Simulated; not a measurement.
Isolated molecules relaxed with PBE0-D4/def2-TZVP; ΔE leaves out vibrations. CBS: MP2 limit from def2 TZ/QZ plus the TZ coupled-cluster correction, frozen cores. Functionals use def2-TZVPP. B3LYP here is the variant with VWN-RPA as its local correlation; programs differ in this. For Ga outer-core shells are correlated without core-valence functions, which leaves a few kJ/mol of doubt a bond. Scalar relativity is left out up to krypton. One conformer a species, not always the lowest.

Reaction (substitution at a C–C bond): `CCC(CC)CC` + `C[O][Ga]([OH])[O]C` → `C[O][Ga]([O]C)[O]C` + `CCC(C)CC`

`CCC(CC)CC`:

Z-matrix (Å, degrees):
```
C
C 1 1.520
H 1 1.093 2 112.2
H 1 1.092 2 111.2 3 -120.2
H 1 1.094 2 110.8 3 120.2
C 2 1.529 1 114.4 3 -59.9
H 2 1.097 1 109.9 3 62.3
H 2 1.094 1 108.5 3 177.7
C 6 1.529 2 111.1 1 72.7
C 6 1.529 2 111.1 1 -163.0
H 6 1.101 2 107.8 1 -45.2
C 9 1.520 6 114.4 2 -163.1
H 9 1.098 6 108.4 2 73.9
H 9 1.094 6 109.4 2 -41.2
C 10 1.520 6 114.4 2 72.8
H 10 1.098 6 108.4 2 -50.3
H 10 1.094 6 109.4 2 -165.3
H 12 1.093 9 112.2 6 -59.9
H 12 1.094 9 110.8 6 60.3
H 12 1.093 9 111.2 6 180.0
H 15 1.093 10 112.2 6 -59.9
H 15 1.093 10 111.2 6 180.0
H 15 1.094 10 110.8 6 60.3
```

`C[O][Ga]([OH])[O]C`:

Z-matrix (Å, degrees):
```
C
O 1 1.410
H 1 1.096 2 113.3
H 1 1.095 2 109.5 3 -120.8
H 1 1.095 2 109.6 3 120.8
Ga 2 1.768 1 122.5 3 -0.7
O 6 1.768 2 119.4 1 179.9
O 6 1.775 2 119.7 1 0.0
C 7 1.411 6 122.3 2 0.4
H 8 0.960 6 113.0 2 180.0
H 9 1.095 7 109.4 6 -123.0
H 9 1.095 7 109.6 6 118.6
H 9 1.096 7 113.2 6 -2.2
```

`C[O][Ga]([O]C)[O]C`:

Cartesian coordinates in Å:
```
C -2.290 0.216 -1.579
O -1.619 0.589 -0.395
Ga 0.000 0.000 0.000
O 0.783 0.506 1.502
C 0.160 1.376 2.422
O 0.838 -1.093 -1.109
C 2.130 -1.592 -0.843
H -3.230 -0.285 -1.326
H -1.704 -0.458 -2.214
H -2.528 1.112 -2.162
H 0.065 0.876 3.392
H 0.778 2.269 2.558
H -0.838 1.697 2.105
H 2.810 -1.298 -1.649
H 2.100 -2.686 -0.805
H 2.547 -1.230 0.104
```

`CCC(C)CC`:

Z-matrix (Å, degrees):
```
C
C 1 1.521
H 1 1.093 2 111.8
H 1 1.092 2 110.6 3 -119.5
H 1 1.093 2 111.8 3 120.9
C 2 1.531 1 115.6 3 -60.0
H 2 1.096 1 109.0 3 177.6
H 2 1.096 1 109.0 3 62.3
C 6 1.528 2 111.8 1 -63.5
C 6 1.523 2 111.8 1 63.2
H 6 1.099 2 106.3 1 -179.8
C 9 1.520 6 114.2 2 -168.6
H 9 1.096 6 108.5 2 -46.8
H 9 1.096 6 109.4 2 68.6
H 10 1.092 6 111.6 2 170.8
H 10 1.094 6 111.4 2 -69.1
H 10 1.093 6 111.0 2 51.0
H 12 1.092 9 111.9 6 -64.0
H 12 1.093 9 111.2 6 176.0
H 12 1.094 9 111.0 6 56.2
```

Q: Is it downhill or uphill in electronic energy at CCSD(T)/CBS, and by how much? (Best estimate.)

A: Computed: Uphill: ΔE = +0.64 eV.

Q: What do these levels give: PBE-D4, ωB97M-V, B2PLYP, B3LYP, CCSD/def2-TZVPP, HF/def2-QZVPP? (Best estimate.)

A: Computed: PBE-D4 0.59, ωB97M-V 0.61, B2PLYP 0.58, B3LYP 0.53, CCSD/def2-TZVPP 0.61, HF/def2-QZVPP 0.49 eV.

Largest T1 diagnostic among the species: 0.014.

In def2-TZVPP, CCSD(T) changes the Hartree–Fock value by +0.13 eV (the triples alone add +0.01 eV) and MP2 changes it by +0.19 eV.

Wall times of runs on species here (13 to 23 atoms): PBE0-D4/def2-TZVPP single point (4 runs), 3.6 to 10 s each on one NVIDIA H100 GPU, with 2 to 3 threads; wB97M-V/def2-TZVPP single point (4 runs), 5.5 to 13 s each on one NVIDIA H100 GPU, with 2 to 3 threads; B97M-V/def2-TZVPP single point (2 runs), 9 to 9.5 s each on one NVIDIA H100 GPU, with 2 to 3 threads; MP2/def2-QZVPP single point (4 runs), 7.5 to 17 s each on one NVIDIA H100 GPU, with 2 to 3 threads; PBE0-D4/def2-TZVP relaxation (4 runs), 18 to 79 s each on one NVIDIA H100 GPU, with 2 to 3 threads; PBE0-D4/def2-TZVP vibrational analysis, 2.2 min on one NVIDIA H100 GPU, with 2 threads. The processor was AMD EPYC 7R13 (where recorded). Some hosts and some GPUs were shared, and the program was a development build.
